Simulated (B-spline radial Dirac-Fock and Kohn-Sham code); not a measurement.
**Electron momentum distribution of Cf²³⁺: Compton profiles**

System: the Cf²³⁺ ion, configuration [Xe] 4f14 5d7.

Input of the calculation (task.json; shells as n, l, electrons):

```json
{"items": [{
  "Z": 98,
  "q": 23,
  "cfg": [[1, 0, 2], [2, 0, 2], [2, 1, 6], [3, 0, 2], [3, 1, 6], [3, 2, 10], [4, 0, 2], [4, 1, 6], [4, 2, 10], [4, 3, 14], [5, 0, 2], [5, 1, 6], [5, 2, 7]],
  "A": 251,
  "rrms": 5.8435,
  "do": ["scatter"],
  "s": [0.0, 0.08, 0.1, 0.11, 0.13, 0.16, 0.19, 0.22, 0.26, 0.3, 0.35, 0.42, 0.49, 0.57, 0.67, 0.79, 0.93, 1.09, 1.28, 1.51, 1.77, 2.08, 2.45],
  "pz": [0, 0.1, 0.2, 0.3, 0.4, 0.5, 0.6, 0.8, 1.0, 1.2, 1.4, 1.6, 1.8, 2.0, 2.5, 3.0, 4.0, 5.0, 7.0, 10.0, 15.0, 20.0, 30.0, 40.0, 60.0, 100.0],
  "hv_scatter": [1000, 2000, 5000, 10000, 20000, 30000, 100000, 1000000]
}]}
```

Launch: `python xray_run.py task.json out`

Calculated with a radial finite-basis atomic code, using the impulse approximation on Dirac-Fock orbitals of the configuration average with a finite nucleus. pz is in atomic units of momentum; subshell profiles are per electron, for a selection of subshells; open shells are spread over both j values by their weights.

```
 pz   J total   J 2p1/2   J 4f7/2   J 5p3/2   J 5d5/2
  0     4.399    0.0115    0.0420     0.139     0.112
0.3     4.390    0.0115    0.0420     0.139     0.112
0.4     4.383    0.0115    0.0420     0.139     0.112
0.5     4.374    0.0115    0.0420     0.138     0.112
0.6     4.363    0.0115    0.0420     0.138     0.112
0.8     4.335    0.0115    0.0420     0.138     0.112
  1     4.297    0.0115    0.0420     0.136     0.112
1.2     4.249    0.0115    0.0420     0.134     0.112
1.4     4.191    0.0115    0.0420     0.131     0.111
1.6     4.122    0.0115    0.0420     0.126     0.111
1.8     4.043    0.0115    0.0420     0.120     0.109
  2     3.953    0.0115    0.0420     0.113     0.108
2.5     3.689    0.0115    0.0420    0.0912    0.0997
  3     3.386    0.0115    0.0420    0.0673    0.0867
  4     2.791    0.0115    0.0417    0.0299    0.0525
  5     2.343    0.0115    0.0410    0.0153    0.0244
  7     1.795    0.0115    0.0368    0.0128   0.00737
 10     1.170    0.0114    0.0251   0.00437   0.00584
 15    0.5886    0.0110   0.00903   0.00147   0.00102
 20    0.3409    0.0103   0.00272  0.000866  0.000539
 30    0.1401   0.00791  0.000250  0.000116  0.000314
 40   0.06846   0.00536  2.90e-05  9.92e-05  9.62e-05
 60   0.02282   0.00208    < 1e-6  3.82e-05  8.26e-06
100  0.005619  0.000338    < 1e-6  3.23e-06    < 1e-6
```

J(0) = 4.399. The 5p3/2 subshell gives the largest part, 13 %.

Mean momentum ⟨p⟩ by subshell (a.u.): 1s1/2 127, 2s1/2 44.8, 2p1/2 57.8, 2p3/2 44.5, 3s1/2 22.0, 3p1/2 26.1, 3p3/2 22.1, 3d3/2 26.6, 3d5/2 25.4, 4s1/2 11.8, 4p1/2 13.4, 4p3/2 11.7, 4d3/2 13.2, 4d5/2 12.8, 4f5/2 14.1, 4f7/2 13.9, 5s1/2 6.39, 5p1/2 6.94, 5p3/2 6.30, 5d3/2 6.74, 5d5/2 6.56.
